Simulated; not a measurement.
PBE against PBE0 for [HfCl3(OH)]+, multiplicity 2. Each level is taken at its own relaxed geometries (where no basis is named, def2-TZVP with def2 ECPs; DFT functionals carry a dispersion term only where D3 is named).

The structure compared is the lowest at PBE0 among those that both levels reach and that pass the checks made (modes over 15 cm⁻¹, clear bonding, no singlet with degenerate open orbitals and, where defined, T1 under 0.022 for singlets or 0.03 for open shells and <S²> within 0.1 of the pure value). Its geometry at PBE0:

```xyz
6

Hf     0.2940     0.1641    -0.0300
Cl    -0.2255     1.0518     2.1613
Cl     2.4639     0.3335    -0.7299
Cl    -1.0743     2.1543    -0.1954
O     -0.5535    -1.4259    -0.4675
H     -0.9047    -2.2778    -0.7386
```
Charge +1, spin multiplicity 2.

```csv
quantity,PBE,PBE0,PBE − PBE0
shortest Cl–Hf bond (Å),2.306,2.286,+0.020
longest Cl–Hf bond (Å),2.421,2.421,0.000
mean O–H bond (Å),0.971,0.961,+0.010
mean O–Hf bond (Å),1.870,1.854,+0.016
highest mode (cm⁻¹),3755,3896,-142
harmonic zero-point energy (kcal/mol),9.62,10.19,-0.57
```

From some starts the two end differently, for example:
- trigonal monopyramidal, O at the apex: PBE gives same bonds, tetrahedral (Cs minimum); PBE0 gives same bonds, four-coordinate with largest angles of 117° and 116° (C1 minimum, +8.3 kcal/mol above the structure compared).

The ab initio and DFT runs are unrestricted. Only some starts were tried; other isomers or loose complexes may lie lower. Modes are matched by rank, not by symmetry. 

PBE0 is itself an approximate functional, so these are differences between two approximations. Differences are taken before rounding.
Like structures have the same bonds, angles within 12° and torsions within 30°; open shells and d-metal species must also agree within 0.045 Å and 12 % in the top mode, and such a diatomic may not be both longer by over 0.015 Å and stiffer by over 3 % at one level, to screen out the grossest mismatches of electronic state.
Spin–orbit coupling is left out, which matters for heavy atoms. The multiplicity was held at 2; other spin states were not compared, and one may lie lower.
Bonds are judged by distance (1.2 times the sum of covalent radii, 1.32 for bridging hydrogen, 1.5 where pieces are held stiffly; atoms across a flat four-ring of two O, N, S or halogen bridges, and doubly bridged s-block atoms, are not joined).
